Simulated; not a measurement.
A set of 12 reactions (redistribution), with CCSD(T)/CBS values in kJ/mol:

```tsv
reaction	ΔE
`C#[C][GeH2][NH2]` + `[F][Al]([Cl])[Br]` → `C#[C][GeH2][Cl]` + `[NH2][Al]([F])[Br]`	-4.8
`C[Si]([SiH3])(Cl)Cl` + `O[SiH](Cl)CCl` → `O[SiH]([SiH3])CCl` + `C[Si](Cl)(Cl)Cl`	16.5
`CBI` + `BN1[SiH2]C1F` → `BB(C)I` + `FC1N[SiH2]1`	128.7
`N=CBO` + `C=C(N)S[SiH3]` → `C=C(N)SBO` + `N=C[SiH3]`	1.8
`CC(C)(C)[O][Ga]([Cl])[Cl]` + `C#[C][AlH2]` → `C#[C][Ga]([Cl])[Cl]` + `CC(C)(C)[O][AlH2]`	-52.2
`Cl[SiH2][ZnH]` + `FC([SiH3])SS` → `F[CH]([SiH3])[ZnH]` + `SS[SiH2]Cl`	-47.7
`BCC[SiH2]C` + `[SiH3]C(Cl)Cl` → `BC([SiH3])Cl` + `C[SiH2]CCCl`	-40.1
`N[SiH2]P` + `N#[C][SnH2][F]` → `N#C[SiH2]P` + `[NH2][SnH2][F]`	13.3
`NB(S)Br` + `CO[SiH2]Cl` → `NB(Cl)Br` + `CO[SiH2]S`	29.5
`F[SiH](Cl)[NH][GeH3]` + `C=[CH][GeH3]` → `F[SiH](Cl)[GeH3]` + `C=C[NH][GeH3]`	106.7
`N[SiH2]O[Si](N)(O)O` + `C[Si](N)(Cl)Cl` → `N[SiH2][Si](N)(Cl)Cl` + `CO[Si](N)(O)O`	247.2
`Cl[SiH2][ZnH]` + `[CH3][Al]([F])[CH2]F` → `[CH3][Zn][SiH2]Cl` + `F[CH2][AlH][F]`	19.9
```

Isolated molecules relaxed with PBE0-D4/def2-TZVP; ΔE leaves out vibrations. CCSD(T)/CBS adds triple-zeta CCSD(T) − MP2 to the extrapolated MP2 energy (def2 sets, frozen cores). This one scheme is used for every species. DFT in def2-TZVPP. B3LYP here is the variant with VWN-RPA as its local correlation; programs differ in this. Elements past krypton have def2 core potentials. For Br, Ga, Ge, I, Sn outer-core shells are correlated without core-valence functions, which leaves a few kJ/mol of doubt a bond. Scalar relativity is left out up to krypton. One conformer a species, not always the lowest. Close contacts that the SMILES don't draw, and that count in the energies: I···B 2.66 Å in `BB(C)I`.

**Question.** Give the mean, mean absolute and largest difference (level minus CCSD(T)/CBS, kJ/mol) for: PBE-D4, r2SCAN-D4, ωB97X-V, ωB97M-V, PBE0, B3LYP, HF/def2-TZVPP, MP2/def2-TZVPP, SCS-MP2/def2-TZVPP, CCSD/def2-TZVPP, HF/def2-QZVPP, MP2/def2-QZVPP, SCS-MP2/def2-QZVPP, MP2/CBS(def2). (Estimate.)

**Answer.** The program gave:
```tsv
level	mean	mean absolute	largest
PBE-D4	-6.8	10.0	-35.3
r2SCAN-D4	-2.8	4.9	-19.2
ωB97X-V	-0.8	3.5	-11.1
ωB97M-V	0.4	2.8	6.9
PBE0	-4.6	7.0	-25.9
B3LYP	-3.3	5.6	-19.6
HF/def2-TZVPP	4.3	7.0	29.2
MP2/def2-TZVPP	1.1	3.2	11.2
SCS-MP2/def2-TZVPP	1.4	3.0	13.1
CCSD/def2-TZVPP	1.0	2.2	8.7
HF/def2-QZVPP	4.3	7.1	28.9
MP2/def2-QZVPP	0.9	3.1	12.1
SCS-MP2/def2-QZVPP	1.3	3.1	10.3
MP2/CBS(def2)	0.7	3.1	11.8
```

The largest T1 diagnostic in the set is 0.015, for `F[CH]([SiH3])[ZnH]` (customary mark 0.02).

CCSD(T)/CBS is a level of theory with its own doubt, and the functionals carry their triple-zeta basis error, so these figures describe this set and don't rank the functionals.

Wall-clock times of runs on species here (4 to 17 atoms): PBE-D4/def2-TZVPP single point (47 runs), 1.1 to 12 s each on 2 to 4 threads, plus one NVIDIA H100 GPU for 5 of the runs; wB97X-V/def2-TZVPP single point (47 runs), 2.5 to 19 s each on 2 to 4 threads, plus one NVIDIA H100 GPU for 5 of the runs; MP2/def2-QZVPP single point (40 runs), 3.4 to 49 s each on 2 to 4 threads, plus one NVIDIA H100 GPU for 5 of the runs; PBE0-D4/def2-TZVP vibrational analysis (31 runs), 36 s to 4.4 min each on 2 to 4 threads, plus one NVIDIA H100 GPU for one of the runs. They ran on various AMD EPYC, Arm Neoverse and Intel Xeon processors (where recorded). Some hosts and some GPUs were shared with other jobs. The program was a development build.
